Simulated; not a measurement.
Reactions of CH6NSb, SMILES `[CH3][SbH][NH2]`.

Gas-phase electronic energies from the program, PBE0-D4/def2-TZVP geometries. CCSD(T)/CBS adds triple-zeta CCSD(T) − MP2 to the extrapolated MP2 energy (def2 sets, frozen cores). This one scheme is used for every species. Functionals use def2-TZVPP. Triplets are unrestricted, without spin–orbit coupling. Elements past krypton have def2 core potentials. For Sb outer-core shells are correlated without core-valence functions, which leaves a few kJ/mol of doubt a bond. One conformer a species, not always the lowest.

```tsv
reaction	PBE0-D4 (kJ/mol)	ωB97M-V (kJ/mol)	B2PLYP (kJ/mol)	CCSD(T)/CBS(def2) (kJ/mol)
`[CH3][SbH][NH2]` + CH₃OH → `[CH3][SbH][CH2]O` + NH₃	13	16	19	14
`[CH3][SbH][NH2]` + H₂O → `[NH2][SbH][OH]` + CH₄	-40	-45	-50	-40
`[CH3][SbH][NH2]` + H₂ → `[CH3][SbH2]` + NH₃	-41	-38	-38	-33
`[CH3][SbH][NH2]` + H₂O → `[CH3][SbH][OH]` + NH₃	-20	-23	-25	-20
`[CH3][SbH][NH2]` + NH₃ → `[NH2][SbH][NH2]` + CH₄	-12	-14	-17	-13
`[CH3][SbH][NH2]` + CH₃OH → `C[O][SbH][NH2]` + CH₄	-46	-51	-55	-49
`[CH3][SbH][NH2]` → `[CH2]` (triplet) + `[NH2][SbH2]`	457	462	452	467
`[CH3][SbH][NH2]` + H₂S → `[CH3][SbH][SH]` + NH₃	-72	-65	-65	-67
`[CH3][SbH][NH2]` + `CC(C)CO` → `[NH2][SbH][CH2]O` + `CC(C)C`	25	26	24	26
`[CH3][SbH][NH2]` + `[SiH3]CC1C[SiH2]1` → `[CH3][Sb]([NH2])[SiH3]` + `CC1C[SiH2]1`	-42	-32	-37	-38
```

Largest T1 diagnostic: 0.014, for `[NH2][SbH][OH]`.

Wall-clock times of runs on species here (2 to 15 atoms): PBE0-D4/def2-TZVPP single point (22 runs), 0.05 to 6 s each; CCSD(T)/def2-TZVPP single point (22 runs), 0.1 s to 22 min each. They ran on 2 to 4 threads of various AMD EPYC, Arm Neoverse and Intel Xeon processors (where recorded). Some hosts were shared, so the times are rough. The program was a development build.
